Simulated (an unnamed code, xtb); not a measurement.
**Two isomers of C7H14**

Structure X is `C=C(C)CC(C)C`, a singlet and structure Y is `CC1CCCCC1`, a singlet. Both are isolated molecules in the gas phase, relaxed with B3LYP/def2-SVP; the shapes shown needn't be the lowest conformers.

X (Å):

```
atom    x (Å)    y (Å)    z (Å)
   C  -0.9711   1.2142  -2.8161
   C   0.2077   1.4103  -2.2073
   C   1.5148   1.0991  -2.8945
   C   0.2948   1.9766  -0.8055
   C   0.9229   1.0476   0.2609
   C   1.0676   1.7896   1.5954
   C   0.1255  -0.2502   0.4324
   H  -1.9171   1.4457  -2.3175
   H  -1.0320   0.8186  -3.8347
   H   1.3608   0.7617  -3.9300
   H   2.1710   1.9873  -2.9146
   H   2.0750   0.3107  -2.3626
   H   0.8936   2.9067  -0.8415
   H  -0.7143   2.2694  -0.4674
   H   1.9404   0.7790  -0.0788
   H   1.6772   2.7017   1.4878
   H   0.0815   2.0929   1.9877
   H   1.5463   1.1535   2.3575
   H  -0.8973  -0.0376   0.7896
   H   0.0336  -0.8024  -0.5157
   H   0.6035  -0.9161   1.1692
```

Y (Å):

```csv
atom,x (Å),y (Å),z (Å)
C,-0.7980,0.8188,-0.6418
C,-0.2934,-0.4700,0.0245
C,-1.0762,-0.8209,1.3089
C,-0.7298,0.0912,2.4955
C,0.7803,0.1076,2.7687
C,1.5749,0.4847,1.5110
C,1.2206,-0.4287,0.3277
H,-0.2536,1.0165,-1.5798
H,-0.6746,1.7051,0.0006
H,-1.8696,0.7409,-0.8888
H,-0.4625,-1.2883,-0.6985
H,-2.1612,-0.7930,1.1081
H,-0.8416,-1.8645,1.5884
H,-1.2777,-0.2396,3.3943
H,-1.0750,1.1209,2.2918
H,1.0149,0.8004,3.5948
H,1.0967,-0.8969,3.1078
H,2.6583,0.4324,1.7129
H,1.3656,1.5376,1.2493
H,1.7770,-0.1203,-0.5744
H,1.5593,-1.4545,0.5626
```

Quicker runs give these differences E(Y) − E(X): GFN2-xTB −112.1 kJ/mol; HF/STO-3G −199.5 kJ/mol (at GFN2-xTB geometries); r2SCAN-D4/def2-SVP −86.0 kJ/mol (at GFN2-xTB geometries).

Q: Estimate E(Y) − E(X) at the level CCSD(T)/def2-SVP + ΔMP2/def2-TZVPP.

A: Calculated at CCSD(T)/def2-SVP + ΔMP2/def2-TZVPP: E(Y) − E(X) = −67.5 kJ/mol, so structure Y lies lower.

The same difference at several levels:

```json
{"level": "GFN2-xTB", "geometry": "GFN2-xTB", "E(Y) − E(X) (kJ/mol)": "−112.1", "departure from the last row (kJ/mol)": "−44.6", "job, with rough time for the two": "optimisation"}
{"level": "HF/STO-3G", "geometry": "GFN2-xTB", "E(Y) − E(X) (kJ/mol)": "−199.5", "departure from the last row (kJ/mol)": "−132.0", "job, with rough time for the two": "single point, 0.82 s"}
{"level": "r2SCAN-D4/def2-SVP", "geometry": "GFN2-xTB", "E(Y) − E(X) (kJ/mol)": "−86.0", "departure from the last row (kJ/mol)": "−18.5", "job, with rough time for the two": "single point, 6.2 s"}
{"level": "B3LYP/def2-SVP", "geometry": "B3LYP/def2-SVP", "E(Y) − E(X) (kJ/mol)": "−68.2", "departure from the last row (kJ/mol)": "−0.7", "job, with rough time for the two": "optimisation, 76 s"}
{"level": "HF/def2-SVP", "geometry": "B3LYP/def2-SVP", "E(Y) − E(X) (kJ/mol)": "−67.8", "departure from the last row (kJ/mol)": "−0.3", "job, with rough time for the two": "part of the CCSD(T) run"}
{"level": "MP2/def2-SVP", "geometry": "B3LYP/def2-SVP", "E(Y) − E(X) (kJ/mol)": "−84.6", "departure from the last row (kJ/mol)": "−17.1", "job, with rough time for the two": "part of the CCSD(T) run"}
{"level": "CCSD(T)/def2-SVP", "geometry": "B3LYP/def2-SVP", "E(Y) − E(X) (kJ/mol)": "−76.2", "departure from the last row (kJ/mol)": "−8.7", "job, with rough time for the two": "single point"}
{"level": "CCSD(T)/def2-SVP + ΔMP2/def2-TZVPP", "geometry": "B3LYP/def2-SVP", "E(Y) − E(X) (kJ/mol)": "−67.5", "departure from the last row (kJ/mol)": "", "job, with rough time for the two": "single point, 2.1 min"}
```

As drawn, Y has 2 C–C in place of 1 C=C. Structure X has no ring, Y a 6-membered ring.

The levels shown agree on the order. The largest departure from CCSD(T)/def2-SVP + ΔMP2/def2-TZVPP is that of HF/STO-3G, 132.0 kJ/mol. The last row adds to CCSD(T) the change of the MP2 difference between the two basis sets, here +8.7 kJ/mol.

With thermal terms from frequencies at re-optimised GFN2-xTB minima (ideal gas, soft modes damped towards free rotors, one conformer each, 298.15 K, 1 atm): on the last row, ΔE + ΔZPE = −52.5, ΔH = −58.6, ΔG = −44.3 kJ/mol.

The correlated steps freeze 7 core orbitals. Run with the unnamed code, xtb 6.7.1; the last row on 4 threads of Intel(R) Xeon(R) Platinum 8259CL CPU @ 2.50GHz (Skylake/Cascade Lake) on a shared host.

Wall time of the runs with 21 atoms in the input: unnamed code (10 runs), 0.4 to 51 s each. They ran on 4 threads of Intel Xeon Platinum 8259CL (Skylake/Cascade Lake). The times give a sense of scale. The machines were shared with other jobs. The unnamed code was a development build.
